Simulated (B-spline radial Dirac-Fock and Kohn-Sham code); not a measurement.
**Photoabsorption cross section of F⁷⁺ by shell**

System: fluorine as F⁷⁺, 1s2.

Method: a relativistic central-field model (Hartree-Slater potential of the initial state, Latter tail, multipole expansion of the photon field, Dirac-Fock thresholds). Computed with a radial finite-basis atomic code.

Computed thresholds (eV): K 952.7.

| photon energy (eV) | total (b) | K (%) |
| --- | --- | --- |
| 2280 | 18550 | 100.0 |
| 3350 | 6213 | 100.0 |
| 3370 | 6107 | 100.0 |
| 4840 | 2117 | 100.0 |
| 5340 | 1580 | 100.0 |
| 6470 | 888.5 | 100.0 |
| 8900 | 335.7 | 100.0 |
| 15500 | 59.04 | 100.0 |
| 18300 | 34.74 | 100.0 |
| 20400 | 24.51 | 100.0 |
| 22300 | 18.39 | 100.0 |
| 30000 | 7.033 | 100.0 |
| 34900 | 4.300 | 100.0 |
| 53200 | 1.087 | 100.0 |
| 113000 | 0.09163 | 100.0 |

Task: With what power of the photon energy does the total fall between 53200 and 113000 eV?

Result: As E^-3.28. The non-relativistic Born limit for an s electron far above threshold is E^-3.5; near threshold and at relativistic energies the fall is slower.

Run: 0.83 s of CPU time on 1 thread of Neoverse-V1 (shared host), peak memory 0.27 GiB.
